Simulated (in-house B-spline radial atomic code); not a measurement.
# One electron outside the [Rn] 5f14 core: Bh VII (Bh6+)

Computed with an all-electron radial atomic-structure program (B-spline basis), no-pair Dirac-Coulomb Hamiltonian, finite nucleus. Rungs: frozen-core Dirac-Hartree-Fock (DHF); Brueckner orbitals from the second-order correlation potential; the same with the Coulomb interaction screened by the core and the hole-particle interaction summed; Breit and QED terms from differences of relaxed Dirac-Fock atoms, where computed. Partial waves beyond l = 6 are extrapolated. The tables show a selection of states; those near core-excited levels, with erratic corrections or far from their DHF start are never shown.

The lowest nd levels tend to come out too strongly bound in this method, by some 0.05 to 0.2 eV for each d electron where measurements exist, which shifts their lines and rates.

Command:
```bash
python run_mb.py task.json out
```
Settings (nuclear radius in fm, box in bohr, cutoff in hartree):
```
basis_form          2
Z                   107
core_configuration  [Rn] 5f14
rms_radius          5.97332
mass_number         270
speed_of_light      137.036
box_radius          47.07
lmax                6
intervals           67
virtual_cutoff      22898.0
```

Run time, properties included: 12 min on 1 thread of Arm Neoverse N1, with other jobs on the host.

Removal energies (eV):

```tsv
state	DHF	second order	screened	Breit + QED	final
6d3/2	73.6092	75.8267	75.4407	-0.0183	75.4224
6d5/2	71.3219	?	?	?	?
7s1/2	66.8096	?	?	?	?
7p1/2	57.2437	59.2457	58.6613	-0.108	58.5531
7p3/2	50.9152	52.2944	51.8952	-0.0402	51.855
```

What does correlation do to 7s1/2?

It adds 2.219 eV to the removal energy in second order and 1.564 eV with screening; Breit and QED add -0.141 eV, for a final 68.2327 eV.

What does correlation do to 6d5/2?

It adds 1.76 eV to the removal energy in second order and 1.549 eV with screening; Breit and QED add 0.00535 eV, for a final 72.8761 eV.

How does the lowest state compare with the NIST ionisation energy?

6d3/2 is bound by 75.4 eV, without recoil; NIST lists 74.9 ± 0.5 eV (semi-empirical), a difference of +0.52 eV.

Electric-dipole lines from 6d3/2 (reduced matrix elements in atomic units, length form, static core polarisation, sign of DHF taken positive):

```csv
upper,DHF,+ core polarisation,+ Brueckner,λ (nm),A (s⁻¹)
7p1/2,1.595,1.327,1.305,73.497,4.34e+09
7p3/2,0.5423,0.4835,0.4737,52.608,7.81e+08
```

Magnetic hyperfine constants per unit nuclear g factor (MHz, nucleus as a uniformly magnetised ball; they apply to isotopes with nuclear spin):

| state | DHF | + core polarisation | + Brueckner |
| --- | --- | --- | --- |
| 7s1/2 | 168400 | 185700 | 191800 |
| 7p1/2 | 50990 | 56440 | 61470 |
| 7p3/2 | 2005 | 2659 | 2882 |

What is the static scalar polarisability of 6d3/2?

3.494 bohr³: 2.562 from the core and 0.9322 from the valence electron, Pauli blocking included.
